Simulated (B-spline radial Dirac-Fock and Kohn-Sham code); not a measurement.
**Cm⁺: non-radiative channels of the M4 vacancy**

System: Cm⁺ in the configuration [Rn] 5f7 7s2.

Input file task.json (cfg lists n, l and occupation; rrms is the nuclear radius in fm):

```json
{"items": [{
  "Z": 96,
  "q": 1,
  "cfg": [[1, 0, 2], [2, 0, 2], [2, 1, 6], [3, 0, 2], [3, 1, 6], [3, 2, 10], [4, 0, 2], [4, 1, 6], [4, 2, 10], [4, 3, 14], [5, 0, 2], [5, 1, 6], [5, 2, 10], [5, 3, 7], [6, 0, 2], [6, 1, 6], [7, 0, 2]],
  "A": 247,
  "rrms": 5.8153,
  "do": ["binding", "quiet", "decay"],
  "holes": ["K", "L1", "L2", "L3", "M1", "M2", "M3", "M4", "M5", "N1", "N2", "N3", "N4", "N5", "N6", "N7"]
}]}
```

Run with: `python xray_run.py task.json out`

Calculated with a radial B-spline solver, using a relativistic independent-particle model: LDA orbitals of the hole state, radiative multipoles to third order, Auger rates from the Coulomb interaction with a continuum orbital, Dirac-Fock energies. Kinetic energies are configuration averages from the vacuum level; the two-hole energies are estimated from single-hole states.

| transition | kinetic energy (eV) | width (meV) | share (%) |
| --- | --- | --- | --- |
| M4-M5O4 | 46.90 | 199 | 5.0 |
| M4-N1N4 | 1556.0 | 111 | 2.8 |
| M4-N3N4 | 2035.2 | 189 | 4.7 |
| M4-N4N4 | 2324.0 | 178 | 4.4 |
| M4-N4N5 | 2377.2 | 346 | 8.6 |
| M4-N4N6 | 2762.3 | 223 | 5.5 |
| M4-N4N7 | 2772.7 | 260 | 6.5 |
| M4-N5N6 | 2812.8 | 268 | 6.7 |
| M4-N6N6 | 3194.7 | 266 | 6.6 |
| M4-N6N7 | 3207.6 | 759 | 18.8 |

The listed channels hold 69 % of the non-radiative rate. Summed by principal shells, of 4.03 eV in all: MNN 73.6 %, MNO 15.8 %, MMO 8.6 %, MOO 0.9 %, MNP 0.6 %, MMP 0.2 %.
